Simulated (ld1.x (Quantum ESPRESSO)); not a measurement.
## Plane-wave convergence, TM potential for Pa (Z = 91)

ld1.x (Quantum ESPRESSO) 7.5 input, shortened:

```
&input
   title='Pa', zed=91., rel=1, dft='PBESOL', iswitch=3,
   config='[Rn] 5f3 6d0 7s2 7p0'
 /
 &inputp
   pseudotype=2, tm=.true., lloc=2,
   nlcc=.true., rcore=1.40
 /
4
6S  1  0   2.00   0.00  2.05  2.05  0.0
6P  2  1   6.00   0.00  2.95  2.95  0.0
5F  4  3   3.00   0.00  1.45  1.45  0.0
6D  3  2   0.00   0.00  3.15  3.15  0.0
 &test
   configts(1)='5f3 6s2 6p6 6d0 7s2 7p0'
 /
```

Occupied shells without a wave of their own: 7s. They enter only through the test configuration that unscreens the potential, and ld1.x also counts them in the model core charge.

The pseudo-atom Hamiltonian at the reference potential is diagonalised in spherical Bessel functions j_l(qr) that vanish at 20 bohr, with q² up to the cutoff. All-electron valence levels (Ry): 6s -3.1996, 7s -0.2841, 6p -1.5255, 7p -0.0786, 5f -0.0181, 6d -0.1309.

Q: How do the lowest levels (Ry) of each channel move with the cutoff, and are there ghosts?

A:

| cutoff (Ry) | s #1 | s #2 | p #1 | p #2 | f #1 | d #1 | d #2 | Σ f·Δε (mRy) |
| --- | --- | --- | --- | --- | --- | --- | --- | --- |
| 8 | -3.0298 | -0.3396 | -1.5217 | -0.0808 | 0.0880 | -0.1294 | 0.0474 | 682.1 |
| 15 | -3.1699 | -0.3402 | -1.5251 | -0.0818 | 0.0880 | -0.1309 | 0.0472 | 380.1 |
| 25 | -3.1852 | -0.3404 | -1.5255 | -0.0818 | 0.0879 | -0.1309 | 0.0472 | 346.9 |
| 40 | -3.1987 | -0.3404 | -1.5255 | -0.0818 | 0.0877 | -0.1309 | 0.0472 | 319.2 |
| 55 | -3.1991 | -0.3404 | -1.5255 | -0.0818 | 0.0861 | -0.1309 | 0.0472 | 313.5 |
| 80 | -3.1996 | -0.3404 | -1.5255 | -0.0818 | 0.0002 | -0.1309 | 0.0472 | 54.8 |
| 110 | -3.1996 | -0.3404 | -1.5255 | -0.0818 | -0.0177 | -0.1309 | 0.0472 | 1.2 |
| 160 | -3.1996 | -0.3404 | -1.5255 | -0.0818 | -0.0181 | -0.1309 | 0.0472 | 0.1 |
| 400 | -3.1996 | -0.3404 | -1.5255 | -0.0818 | -0.0181 | -0.1309 | 0.0472 | 0.0 |

Result: no extra level below or beside the all-electron valence levels (s, p, f, d tested); 10 mRy is reached at 100 Ry and 1 mRy at 120 Ry.

The potential misses its own reference levels by up to 0.8 eV. ld1.x takes every shell without a wave as core, so the model core holds the 7s electrons as well and exchange and correlation see them twice. This cancels in the reference configuration, but the file is broken for other ones, and its errors say nothing about a proper core correction. No test is counted, since the test run did not reproduce the reference configuration.

Timing: the calculation behind this took 5.9 s (wall time) on one thread (processor not recorded).
